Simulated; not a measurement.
Isolated molecules relaxed with PBE0-D4/def2-TZVP; ΔE leaves out vibrations. CCSD(T)/CBS is the MP2 limit (def2-TZVPP, def2-QZVPP) plus CCSD(T) − MP2 in def2-TZVPP, frozen cores. This one scheme is used for every species. DFT in def2-TZVPP. For Ge outer-core shells are correlated without core-valence functions, which leaves a few kJ/mol of doubt a bond. Scalar relativity is left out up to krypton. One conformer a species, not always the lowest.

`[OH][GeH2][C]#C[SiH](O)F` + `C[SiH2]O` → `O[SiH2]C[SiH](O)F` + `C#[C][GeH2][OH]`  (formal exchange of groups at the Si–C bond)

`[OH][GeH2][C]#C[SiH](O)F`:

Cartesian coordinates in Å:
```
O -3.196 -1.281 -0.205
Ge -1.669 -1.750 0.566
C -0.336 -0.449 0.139
C 0.508 0.371 -0.161
Si 1.743 1.640 -0.589
O 2.522 2.164 0.737
F 2.756 0.964 -1.613
H -3.108 -1.146 -1.152
H -1.958 -1.742 2.066
H -1.182 -3.111 0.046
H 1.144 2.813 -1.240
H 2.778 1.528 1.406
```

`C[SiH2]O`:

```xyz
9

C     0.517   -0.999    0.334
Si   -0.547    0.516    0.121
O     0.173    1.671   -0.814
H     0.024   -1.717    0.995
H     1.483   -0.739    0.774
H     0.699   -1.498   -0.622
H    -0.784    1.175    1.428
H    -1.855    0.108   -0.471
H     0.290    1.482   -1.746
```

`O[SiH2]C[SiH](O)F`:

Cartesian coordinates in Å:
```
O -0.326 -1.831 -0.249
Si -1.378 -0.544 -0.134
C -0.387 0.829 0.629
Si 1.336 0.995 -0.054
O 2.147 -0.410 0.066
F 1.178 1.440 -1.584
H -0.653 -2.648 -0.630
H -2.546 -0.930 0.705
H -1.878 -0.170 -1.483
H -0.310 0.653 1.707
H -0.927 1.772 0.488
H 2.149 2.035 0.608
H 1.596 -1.192 -0.070
```

`C#[C][GeH2][OH]`:

```xyz
8

C    -1.882   -0.665    1.212
C    -0.871   -0.277    0.685
Ge    0.736    0.356   -0.088
O     0.635   -0.119   -1.798
H    -2.781   -1.013    1.668
H     1.944   -0.319    0.584
H     0.813    1.886    0.038
H     1.407    0.151   -2.300
```

```csv
level,ΔE (kJ/mol)
ωB97M-V,12.0
CCSD/def2-TZVPP,17.5
```

Problem. What does CCSD(T)/CBS give? (Estimate.)

Solution. The program gave: +15.3 kJ/mol. The listed levels differ from it by -3.3, 2.2 kJ/mol.

Largest T1 diagnostic among the species: 0.012.

The D4 term adds −8.4 kJ/mol with B3LYP and −4.4 kJ/mol with PBE0; it sums over pairs of atoms, weighted by their polarisabilities, and B3LYP, whose exchange is more repulsive, gets the larger term. In def2-TZVPP, CCSD(T) changes the Hartree–Fock value by −13.5 kJ/mol (the triples alone add −0.8 kJ/mol) and MP2 changes it by −11.8 kJ/mol.

B3LYP here is the variant with VWN-RPA as its local correlation; programs differ in this.

CCSD(T)/CBS has its own doubt, a few kJ/mol and more with outer-core shells, so smaller differences from it don't rank the levels.

Wall-clock times of runs on species here (8 to 13 atoms): PBE0-D4/def2-TZVPP single point (4 runs), 2.6 to 4.8 s each on 2 threads, plus one NVIDIA H100 GPU for 2 of the runs; MP2/def2-QZVPP single point (3 runs), 6 to 28 s each on 2 threads, plus one NVIDIA H100 GPU for 2 of the runs; CCSD(T)/def2-QZVPP single point, 12 s on one NVIDIA H100 GPU, with 2 threads; B97M-V/def2-TZVPP single point (2 runs), 11 to 19 s each on 2 threads; CCSD(T)/def2-TZVPP single point (4 runs), 8.5 s to 2.1 min each on 2 threads, plus one NVIDIA H100 GPU for 2 of the runs; PBE0-D4/def2-TZVP vibrational analysis (2 runs), 2.1 to 2.4 min each on 2 threads. They ran on AMD EPYC 7R13 or Arm Neoverse V1 (where recorded). Some hosts and some GPUs were shared with other jobs. The program was a development build.
